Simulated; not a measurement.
Consider the redistribution: `CB/C=C/O` + `C[CH](F)[InH2]` → `O/C=C/BF` + `C[CH](C)[InH2]`.

Computed with an electronic-structure code on PBE0-D4/def2-TZVP structures; ΔE is electronic, products minus reactants. CCSD(T)/CBS adds triple-zeta CCSD(T) − MP2 to the extrapolated MP2 energy (def2 sets, frozen cores). Double bonds are as drawn, so ΔE can hold a change between cis and trans. Functionals use def2-TZVPP. def2 core potentials past Kr. For In outer-core shells are correlated without core-valence functions, which leaves a few kJ/mol of doubt a bond. Each species was taken in one conformer, which may not be the lowest.

CCSD(T)/CBS gives -2.01 eV.

Problem. Another level gave -2.02 eV. Which?
A. revPBE-D4/def2-TZVPP
B. BLYP/def2-TZVPP
C. CCSD(T)/def2-TZVPP
D. B2PLYP/def2-TZVPP

Solution. C. CCSD(T)/def2-TZVPP -2.02, B2PLYP -1.96, BLYP -1.79, revPBE-D4 -1.85 eV.

Largest T1 diagnostic among the species: 0.014.

At CCSD(T), def2-SVP lies −0.13 eV from the extrapolated value and def2-TZVPP −0.01 eV. In def2-TZVPP, CCSD(T) changes the Hartree–Fock value by −0.04 eV (the triples alone add +0.00 eV) and MP2 changes it by −0.16 eV.

CCSD(T)/CBS has its own doubt, a few kJ/mol and more with outer-core shells, so smaller differences from it don't rank the levels.

Wall-clock times of runs on species here (9 to 13 atoms): revPBE-D4/def2-TZVPP single point (4 runs), 1.1 to 4.9 s each; PBE0-D4/def2-TZVP vibrational analysis (4 runs), 72 s to 10 min each. They ran on 2 to 4 threads of various Arm Neoverse and Intel Xeon processors (where recorded). Some hosts were shared, and the program was a development build.
